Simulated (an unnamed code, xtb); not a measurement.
One start relaxed at several levels (xtb for GFN2-xTB, else the unnamed code in def2-TZVPD; the unnamed code runs restricted): [SeO2Cl]−, start shape: trigonal planar.

```xyz
4

Se    -0.1137     0.0693    -0.0149
O     -0.2004     1.2781    -1.1245
O     -1.4217    -0.2900     0.9127
Cl     1.7358    -1.0574     0.2267
```
Charge -1, spin multiplicity 1.

The start has about C2v symmetry, which a relaxation tends to keep; saddle points are then followed down their imaginary modes, and whether a run stops on one can hang on numerical noise. Bonds are judged by distance (1.2 times the sum of covalent radii, 1.32 for bridging hydrogen, 1.5 where pieces are held stiffly; atoms across a flat four-ring of two O, N, S or halogen bridges, and doubly bridged s-block atoms, are not joined).

```tsv
level	first stationary point	lowering from it (kcal/mol)	final structure	point group	Cl–Se bonds (Å)	O–Se bonds (Å)	lowest mode (cm⁻¹)	rough cost (core-s, shared machine)
GFN2-xTB	saddle of order 2, 428i, 37i cm⁻¹	37.7	same bonds, pyramidal, angles summing to 310°	Cs	2.293	1.607	220	-
PBE-D3(BJ)	saddle of order 1 or more (230i, 27i cm⁻¹; values under 40i may be noise)	16.0	?	Cs	?	?	?	100
```

Estimate the withheld PBE-D3(BJ) entries.


- PBE-D3(BJ), final structure: same bonds, pyramidal, angles summing to 317°
- PBE-D3(BJ), Cl–Se bonds (Å): 2.529
- PBE-D3(BJ), O–Se bonds (Å): 1.654
- PBE-D3(BJ), lowest mode (cm⁻¹): 155

At both levels the first point is planar (C2v), with Se–Cl stretched past the bond limit, leaving SeO2 and Cl as pieces; which piece holds the charge is not read from the run. The bond forms again on the way down, so "same bonds" means those of the start.
